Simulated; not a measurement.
Reactions of CH$_{7}$NOSSi (`CO[SiH](N)S`).

Gas-phase electronic energies from the program, PBE0-D4/def2-TZVP geometries. CCSD(T)/CBS adds triple-zeta CCSD(T) − MP2 to the extrapolated MP2 energy (def2 sets, frozen cores). This one scheme is used for every species. DFT in def2-TZVPP. No spin–orbit coupling; open shells (•) take unrestricted orbitals. For Br, Ge, Se outer-core shells are correlated without core-valence functions, which leaves a few kJ/mol of doubt a bond. Scalar relativity is left out up to krypton. Each species was taken in one conformer, which may not be the lowest.

| reaction | r2SCAN-D4 (kJ/mol) | PBE0-D4 (kJ/mol) | ωB97M-V (kJ/mol) | CCSD(T)/CBS(def2) (kJ/mol) |
| --- | --- | --- | --- | --- |
| `CO[SiH](N)S` + `[CH3][GeH]([Cl])[SeH]` → `C[SiH](N)S` + `C[O][GeH]([Cl])[SeH]` | 64 | 64 | 67 | 68 |
| `CO[SiH](N)S` + `[F][GeH2][SiH2][SiH3]` → `CO[SiH](N)[SiH3]` + `[F][GeH2][SiH2]S` | 35 | 34 | 35 | 35 |
| `CO[SiH](N)S` + `O[SiH2][SiH3]` → `N[SiH2]S` + `CO[SiH](O)[SiH3]` | 4 | 3 | 3 | 3 |
| `CO[SiH](N)S` → `C[Si](N)(O)S` | -104 | -103 | -103 | -104 |
| `CO[SiH](N)S` + `NCCCF` → `CO[SiH](N)N` + `FCCCS` | -30 | -26 | -33 | -33 |
| `CO[SiH](N)S` + HBr → `CO[SiH](N)Br` + H₂S | -38 | -38 | -41 | -41 |
| `CO[SiH](N)S` + `C[CH2][Al]([CH3])[OH]` → `CO[SiH](C)N` + `C[CH2][Al]([OH])[SH]` | -53 | -52 | -52 | -53 |
| `CO[SiH](N)S` → `[SH]`• + `CO[SiH]N`• | 394 | 402 | 419 | 415 |
| `CO[SiH](N)S` + H–F → `CO[SiH](F)S` + NH₃ | -87 | -78 | -84 | -81 |
| `CO[SiH](N)S` → `CO[Si]N` + H₂S | 206 | 202 | 187 | 195 |

Largest T1 diagnostic: 0.014, for `CO[SiH]N`•.

Wall times of runs on species here (2 to 14 atoms): PBE0-D4/def2-TZVPP single point (26 runs), 0.15 to 15 s each on 2 to 4 threads, plus one NVIDIA H100 GPU for 3 of the runs; PBE0-D4/def2-TZVP vibrational analysis (19 runs), 1.2 s to 4.1 min each on 2 to 4 threads, plus one NVIDIA H100 GPU for one of the runs. They ran on various AMD EPYC, Arm Neoverse and Intel Xeon processors (where recorded). Some hosts and some GPUs were shared with other jobs. The program was a development build.
